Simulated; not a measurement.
Program: an electronic-structure code. Geometries: PBE0-D4/def2-TZVP. ΔE: electronic, gas phase. CBS: MP2 limit from def2 TZ/QZ plus the TZ coupled-cluster correction, frozen cores. Functionals use def2-TZVPP. B3LYP here is the variant with VWN-RPA as its local correlation; programs differ in this. def2 core potentials past Kr. For Hf outer-core shells are correlated without core-valence functions, which leaves a few kJ/mol of doubt a bond. One conformer a species, not always the lowest.

Consider the cleavage of the Si–Si bond: `F[CH]([AlH2])[SiH2][SiH3]` + `C[O][Hf]([NH2])([OH])[OH]` → `C[O][Hf]([NH2])([OH])[O][SiH3]` + `F[CH]([AlH2])[SiH3]`.

```json
{"level": "PBE-D4", "ΔE (kJ/mol)": "-87.8", "difference from CCSD(T)/CBS": "28.2"}
{"level": "r2SCAN-D4", "ΔE (kJ/mol)": "-108.2", "difference from CCSD(T)/CBS": "7.8"}
{"level": "PBE0-D4", "ΔE (kJ/mol)": "-97.0", "difference from CCSD(T)/CBS": "19.0"}
{"level": "B3LYP-D4", "ΔE (kJ/mol)": "-114.7", "difference from CCSD(T)/CBS": "1.3"}
{"level": "ωB97X-V", "ΔE (kJ/mol)": "-112.9", "difference from CCSD(T)/CBS": "3.1"}
{"level": "ωB97M-V", "ΔE (kJ/mol)": "-116.9", "difference from CCSD(T)/CBS": "-0.9"}
{"level": "B2PLYP", "ΔE (kJ/mol)": "-123.9", "difference from CCSD(T)/CBS": "-7.9"}
{"level": "PBE", "ΔE (kJ/mol)": "-90.8", "difference from CCSD(T)/CBS": "25.2"}
{"level": "r2SCAN", "ΔE (kJ/mol)": "-108.7", "difference from CCSD(T)/CBS": "7.3"}
{"level": "PBE0", "ΔE (kJ/mol)": "-99.6", "difference from CCSD(T)/CBS": "16.4"}
{"level": "B3LYP", "ΔE (kJ/mol)": "-119.7", "difference from CCSD(T)/CBS": "-3.7"}
{"level": "HF/def2-TZVPP", "ΔE (kJ/mol)": "-149.3", "difference from CCSD(T)/CBS": "-33.3"}
{"level": "MP2/def2-TZVPP", "ΔE (kJ/mol)": "-126.3", "difference from CCSD(T)/CBS": "-10.3"}
{"level": "SCS-MP2/def2-TZVPP", "ΔE (kJ/mol)": "-132.5", "difference from CCSD(T)/CBS": "-16.5"}
{"level": "CCSD/def2-TZVPP", "ΔE (kJ/mol)": "-123.8", "difference from CCSD(T)/CBS": "-7.8"}
{"level": "CCSD(T)/def2-TZVPP", "ΔE (kJ/mol)": "-119.9", "difference from CCSD(T)/CBS": "-3.9"}
{"level": "HF/def2-QZVPP", "ΔE (kJ/mol)": "-151.7", "difference from CCSD(T)/CBS": "-35.7"}
{"level": "MP2/def2-QZVPP", "ΔE (kJ/mol)": "-124.9", "difference from CCSD(T)/CBS": "-8.9"}
{"level": "SCS-MP2/def2-QZVPP", "ΔE (kJ/mol)": "-131.1", "difference from CCSD(T)/CBS": "-15.1"}
{"level": "HF/CBS(def2)", "ΔE (kJ/mol)": "-152.0", "difference from CCSD(T)/CBS": "-36.0"}
{"level": "MP2/CBS(def2)", "ΔE (kJ/mol)": "-122.4", "difference from CCSD(T)/CBS": "-6.4"}
{"level": "CCSD/CBS(def2)", "ΔE (kJ/mol)": "-119.9", "difference from CCSD(T)/CBS": "-3.9"}
{"level": "CCSD(T)/CBS", "ΔE (kJ/mol)": "-116.0", "difference from CCSD(T)/CBS": "0"}
```

Largest T1 diagnostic among the species: 0.015.

From PBE to PBE0 (25 % exact exchange), in def2-TZVPP and without D4, ΔE moves by −8.8 kJ/mol. The D4 term adds +5.0 kJ/mol with B3LYP and +2.6 kJ/mol with PBE0; it sums over pairs of atoms, weighted by their polarisabilities, and B3LYP, whose exchange is more repulsive, gets the larger term. In def2-TZVPP, CCSD(T) changes the Hartree–Fock value by +29.4 kJ/mol (the triples alone add +3.9 kJ/mol) and MP2 changes it by +23.1 kJ/mol.

CCSD(T)/CBS has its own doubt, a few kJ/mol and more with outer-core shells, so smaller differences from it don't rank the levels.

Wall-clock times of runs on species here (10 to 16 atoms): PBE-D4/def2-TZVPP single point (4 runs), 2.6 to 3.8 s each on 2 to 4 threads, plus one NVIDIA H100 GPU for 2 of the runs; B97M-V/def2-TZVPP single point (3 runs), 3.5 to 14 s each on 2 threads, plus one NVIDIA H100 GPU for 2 of the runs; B3LYP-D4/def2-TZVPP single point (4 runs), 2.2 to 7 s each on 2 to 4 threads, plus one NVIDIA H100 GPU for 2 of the runs; wB97M-V/def2-TZVPP single point (4 runs), 4.5 to 17 s each on 2 to 4 threads, plus one NVIDIA H100 GPU for 2 of the runs; PBE0-D4/def2-TZVP relaxation (4 runs), 43 s to 2.1 min each on 2 to 4 threads, plus one NVIDIA H100 GPU for 2 of the runs; PBE0-D4/def2-TZVP vibrational analysis (3 runs), 2.5 to 3 min each on 2 threads, plus one NVIDIA H100 GPU for 2 of the runs. They ran on various AMD EPYC and Arm Neoverse processors (where recorded). Some hosts and some GPUs were shared with other jobs. The program was a development build.
